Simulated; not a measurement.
Species: NiH, net charge 0, doublet state. 
Coordinates optimised at B3LYP-D3(BJ)/def2-TZVP:
```
Ni
H 1 1.4743
```
Charge 0, spin multiplicity 2.

Property: vertical ionisation energy (to the triplet state of charge +1; each state is the SCF solution reached for its spin; for the triplet T1 is 0.072; for the doublet the Hartree-Fock reference is unstable and heavily spin-contaminated, with ⟨S²⟩ = 1.72, and T1 is 0.045), in eV. Correlated levels leave the core frozen; radicals and triplets are spin-unrestricted; no spin-orbit term is included. Frozen are the shells of the preceding noble gas and the d and f shells that filled before the atom's block. No relativistic terms. 

```json
[
 {"level": "PBE/def2-TZVPD", "program": "unnamed code", "vertical ionisation energy (eV)": "[?]"},
 {"level": "PBE0/def2-TZVPD", "program": "unnamed code", "vertical ionisation energy (eV)": "8.48"},
 {"level": "BHLYP/def2-TZVPD", "program": "unnamed code", "vertical ionisation energy (eV)": "[?]"},
 {"level": "CAM-B3LYP/def2-TZVPD", "program": "unnamed code", "vertical ionisation energy (eV)": "8.74"},
 {"level": "wB97M-V/def2-TZVPD", "program": "unnamed code", "vertical ionisation energy (eV)": "8.57"},
 {"level": "CCSD(T)/def2-SVPD", "program": "unnamed code", "vertical ionisation energy (eV)": "7.48"}
]
```

Some entries are withheld; supply them.


- PBE/def2-TZVPD, vertical ionisation energy (eV): 8.87
- BHLYP/def2-TZVPD, vertical ionisation energy (eV): 8.12
